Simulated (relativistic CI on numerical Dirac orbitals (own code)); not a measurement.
# One change at a time: Md XCV

Base calculation: Dirac-Coulomb-Breit CI, KLI orbitals optimised for each configuration, model QED (radiative potential, 1s self-energy scaled to tabulated hydrogen-like ionisation energies), unscaled Slater integrals.

CI space (outside the closed core 1s2): 2s²2p³, 2s2p⁴, 2p⁵, 2s²2p²3s, 2s²2p²3p, 2s²2p²3d, 2p⁴3s, 2p⁴3p, 2p⁴3d, 2s2p³3s, 2s2p³3p, 2s2p³3d, 2s²2p²4s, 2s²2p²4p, 2s²2p²4d, 2s²2p²4f. Levels of other configurations are missing.

Variants: (1) P86 correlation estimate; (2) one mean potential for all configurations. Shifts of the energy above 2s²2p³ ²P°3/2, in eV, for the lowest level and the first level of each name with at least 55 % of one term (blank where a level changes its place among those of its configuration and J or its character, or is not in the variant):

| Level | Base | Δ(1) | Δ(2) |
| --- | --- | --- | --- |
| 2s²2p³ ²P°3/2 | 0.0 | 0.0 | 0.0 |
| 2s²2p³ ⁴S°3/2 | 6344.1 | 0.0 | +0.2 |
| 2s²2p³ ²D°5/2 | 6361.9 | 0.0 | +0.2 |
| 2s²2p³ ²P°1/2 | 6455.6 | 0.0 | +0.2 |
| 2s2p⁴ ⁴P5/2 | 6931.2 | -0.1 | +0.5 |
| 2s2p⁴ ²S1/2 | 7102.4 | -0.1 | +0.5 |
| 2s2p⁴ ⁴P3/2 | 13333.0 | -0.1 | +0.5 |
| 2s2p⁴ ²D5/2 | 13374.8 | -0.1 | +0.5 |
| 2s2p⁴ ²P1/2 | 13498.0 | -0.1 | +0.5 |
| 2s2p⁴ ²D3/2 | 13498.6 | -0.1 | +0.5 |
| 2p⁵ ²P°3/2 | 14147.5 | -0.2 | +1.2 |
| 2p⁵ ²P°1/2 | 20553.8 | -0.2 | +1.0 |
| 2s²2p²3s ⁴P3/2 | 22375.3 | +1.3 | -2.8 |
| 2s²2p²3s ²D5/2 | 22390.4 | +1.3 | -2.7 |
| 2s²2p²3s ²P1/2 | 22390.8 | +1.3 | -2.7 |
| 2s²2p²3s ²D3/2 | 22403.1 | +1.3 | -2.6 |
| 2s²2p²3p ²F°7/2 | 24435.2 | +1.2 | -2.1 |
| 2s²2p²3p ²D°5/2 | 24482.5 | +1.2 | -1.9 |
| 2s²2p²3d ²G7/2 | 24587.4 | +1.2 | -2.8 |
| 2s²2p²3d ⁴D1/2 | 24587.9 | +1.2 | -3.0 |

At this charge energies of transitions that change n are usually good to better than 1 %, and those within a shell (Δn = 0) to a few per cent.

Ionisation energy from the two ground configurations alone: base 32486.2 eV. The NIST ASD value (theoretical) is 32500 eV.

LS names give the leading component of a level, which can be under half, so a name can repeat, a term be missing and a line seem to break the LS rules.

Time and hardware: 3 timed runs behind this took 0.58 to 0.73 s of wall time each, on one thread (processor not recorded).
